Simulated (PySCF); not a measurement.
## Unknowns

[PySCF 2.14: σ from GIAO-PBE0/pcSseg-1; coordinates at the GFN2-xTB level; one conformer; non-relativistic Hamiltonian; isolated molecule; fast rotation and ring inversion assumed for equivalent nuclei]

Scale: TMS for ¹H (σref 31.72), ¹³C (σref 186.93) (reference shieldings calculated alike). Where no couplings were computed, multiplicities follow the n + 1 count of equivalent neighbours, and m marks all less simple cases (inequivalent or close neighbours, rings, F or P nearby). Shifts are as computed. Against solution values, carbons near 30 ppm lie about +3 ppm off and those near 130 ppm about +5 ppm. Of 1309 compounds with measured shifts, 239 miss one by over three times the rms of a fit or turn the order of signals round; such compounds aren't used in these exercises.

**Question.** C₅H₁₂Si₃. ¹H NMR (400 MHz, computed): δ 4.73 (m, 1H), 4.70 (m, 2H), 4.46 (m, 2H), 4.37 (m, 1H), 1.39 (m, 1H), 1.38 (m, 1H), 0.43 (m, 2H), -0.34 (m, 2H). ¹³C{¹H} NMR (computed): δ 88.6 (C), 72.7 (CH), -1.7 (CH), -11.3 (CH2). What is it?

**Answer.** `C#CC1[SiH2]C[SiH2]C[SiH2]1`. Rings plus π bonds: 3 (1 ring in the answer). 4 carbon signals for 5 carbons: some carbons are equivalent by symmetry or fast rotation. Carbon types of the structure: 1 × C, 2 × CH, 2 × CH2, leaving 6 H on heteroatoms. δC 88.6: alkyne carbon; sp carbons lie upfield of alkene carbons because the cylindrical π system leaves one tensor component strongly shielded. δC 72.7: terminal alkyne carbon; the triple bond shields along its axis, which puts it between sp3 and sp2 carbons. δH 1.38: hydrogen on a terminal alkyne carbon; it lies on the axis of the triple bond, in its shielding cone. δH 0.43, -0.34: hydrogen on an sp3 CH2 bonded to 2 Si; an electropositive neighbour shields it, as in TMS itself.

The shifts were computed for this structure.

**Question.** C₇H₁₄O₂Si. ¹H NMR (500 MHz, computed): δ 9.47 (s, 1H), 3.83 (s, 3H), 3.72 (m, 1H), 3.39 (m, 1H), 1.58 (m, 1H), 1.28 (d, 3H), 1.25 (d, 3H), 1.11 (m, 1H). ¹³C{¹H} NMR (computed): δ 210.6 (CH), 78.5 (CH), 67.1 (CH), 26.1 (C), 25.8 (CH3), 23.3 (CH3), 22.4 (CH2). Identify the compound.

**Answer.** `[SiH3][C@@]1(C=O)[C@H](OC(C)C)C1`. The formula gives 2 degrees of unsaturation (1 ring in the answer). 7 carbon signals for 7 carbons: no two carbons are equivalent. Carbon types of the structure: 1 × C, 3 × CH, 1 × CH2, 2 × CH3, leaving 3 H on heteroatoms. δC 210.6: aldehyde carbonyl carbon; low-lying n→π* states of the double bond to the heteroatom give a large paramagnetic term (-274 ppm). δC 78.5: sp3 CH bonded to O; deshielded by the electronegative neighbour. δC 67.1, 26.1, 22.4: three-membered-ring carbon. δH 9.47: hydrogen on an aldehyde carbonyl carbon; deshielded by the polar, anisotropic C=O bond.

The data come from this structure; uniqueness wasn't tested.

Time and hardware: of two timed runs behind this (PBE0/pcSseg-1 NMR shielding; inputs of 20 to 24 atoms), the shorter needed 66 s of wall time and the longer 84 s, on one thread of Arm Neoverse N1 or Arm Neoverse V2. The hosts were shared, so the times are rough.
